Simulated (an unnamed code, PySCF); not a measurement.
C₄H₆BF, SMILES C1CCB(C=1)F. Atoms are numbered in the order given.

```xyz
12

F      0.0179     2.1813     0.0000
B     -0.0239     0.8441     0.0000
C     -1.2947    -0.0369     0.0000
C     -0.8686    -1.3241     0.0000
C      0.6272    -1.5175     0.0000
C      1.2460    -0.1006     0.0000
H     -2.3532     0.2353     0.0000
H     -1.5338    -2.1972     0.0000
H      0.9322    -2.1154     0.8781
H      0.9322    -2.1154    -0.8781
H      1.8901     0.0746    -0.8794
H      1.8901     0.0746     0.8794
```
Charge 0, spin multiplicity 1.

Coordinates come from a TPSSh-D3(BJ)/def2-SVP optimisation. This is a generated structure with no PubChem entry under its InChIKey; it may be hypothetical. One conformer was computed; it need not be the lowest.

Two levels are set side by side: PBE-D3(BJ)/def2-SVP (unnamed code) and TPSSh-D3(BJ)/def2-SVP (PySCF). Each level has its own optimised geometry; the coordinates shown are those of the second. Frequencies come from the Hessian of PySCF at each geometry. Differences are taken from unrounded values.

| quantity | TPSSh-D3(BJ) | PBE-D3(BJ) | PBE-D3(BJ) minus TPSSh-D3(BJ) |
|---|---|---|---|
| mean bond length (Å) | 1.291 | 1.296 | 0.005 |
| bond F1–B2 (Å) | 1.338 | 1.342 | 0.004 |
| bond B2–C3 (Å) | 1.546 | 1.550 | 0.004 |
| bond B2–C6 (Å) | 1.583 | 1.585 | 0.003 |
| bond C3–C4 (Å) | 1.356 | 1.363 | 0.007 |
| bond C4–C5 (Å) | 1.508 | 1.509 | 0.000 |
| bond C5–C6 (Å) | 1.546 | 1.546 | 0.000 |
| bond C3–H7 (Å) | 1.093 | 1.101 | 0.008 |
| bond C4–H8 (Å) | 1.098 | 1.106 | 0.008 |
| bond C5–H9 (Å) | 1.105 | 1.113 | 0.008 |
| bond C5–H10 (Å) | 1.105 | 1.113 | 0.008 |
| bond C6–H11 (Å) | 1.104 | 1.111 | 0.007 |
| bond C6–H12 (Å) | 1.104 | 1.111 | 0.007 |
| highest harmonic wavenumber (cm⁻¹) | 3197 | 3134 | -63 |
| mean harmonic wavenumber (cm⁻¹) | 1380 | 1344 | -36 |
| zero-point energy (kcal/mol) | 59.19 | 57.63 | -1.56 |

Exact exchange shortens and stiffens bonds; PBE has none. Differences between two approximate levels are no errors against the true value.
